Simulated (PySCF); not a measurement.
**One change at a time: excitation energies**

Computed with TDDFT B3LYP/def2-SVPD, vertical, gas phase, core orbitals frozen in the response (PySCF 2.14.0, density-fitted response routines). Geometries: GFN2-xTB; one conformer of each isolated species. Triplets are in the Tamm–Dancoff approximation.

Parent: `CO[Si@@H]([SiH3])C#N`, with lowest singlet excitation energy 6.04 eV, S1–T1 gap 0.45 eV, mean static polarisability 86.3 au, lowest triplet energy 5.59 eV. Its spectrum: 205 nm (f 0.017); 196 nm (f 0.005); 180 nm (f 0.024); 180 nm (f 0.002); 177 nm (f 0.010).

Shifts from the parent:

```json
{"change": "H on C replaced by vinyl", "SMILES": "C=CCO[Si@@H]([SiH3])C#N", "Δ S1 (eV)": "-0.30", "Δ S1−T1 (eV)": "+0.77", "Δ α (au)": "+24.4", "Δ T1 (eV)": "-1.07"}
{"change": "H on C replaced by N=CH2", "SMILES": "C=NCO[Si@H]([SiH3])C#N", "Δ S1 (eV)": "-1.30", "Δ S1−T1 (eV)": "+0.21", "Δ α (au)": "+18.6", "Δ T1 (eV)": "-1.51"}
{"change": "H on C replaced by OSiH3", "SMILES": "N#C[Si@H]([SiH3])OCO[SiH3]", "Δ S1 (eV)": "-0.30", "Δ S1−T1 (eV)": "-0.12", "Δ α (au)": "+26.4", "Δ T1 (eV)": "-0.18"}
{"change": "H on C replaced by CH2OH", "SMILES": "N#C[Si@H]([SiH3])OCCO", "Δ S1 (eV)": "-0.04", "Δ S1−T1 (eV)": "+0.02", "Δ α (au)": "+15.8", "Δ T1 (eV)": "-0.06"}
```

Predict the same shifts for this change: H on C replaced by CH=NH (`[H]/N=C\CO[Si@@H]([SiH3])C#N`).

Δ lowest singlet excitation energy -0.77 eV, Δ S1–T1 gap +0.36 eV, Δ mean static polarisability +18.0 au, Δ lowest triplet energy -1.13 eV. Spectrum: 5.27 eV (f 0.005); 5.30 eV (f 0.003); 5.98 eV (f 0.000); 6.10 eV (f 0.019); 6.36 eV (f 0.003). S1 falls most with H on C replaced by N=CH2 (-1.30 eV); all changes lower it. S1 is simply the lowest singlet of each species and needn't be the same kind of state throughout. Over these 5 changes the shifts of S1 and of the HOMO–LUMO gap correlate with r = 0.85.

Run times: 6 timed runs behind this (TDDFT B3LYP/def2-SVPD; inputs of 13 to 17 atoms) needed 25 s to 1.9 min of wall time each (median 68 s), on one thread of various Arm Neoverse processors. The hosts were shared with other jobs, which can slow a run.
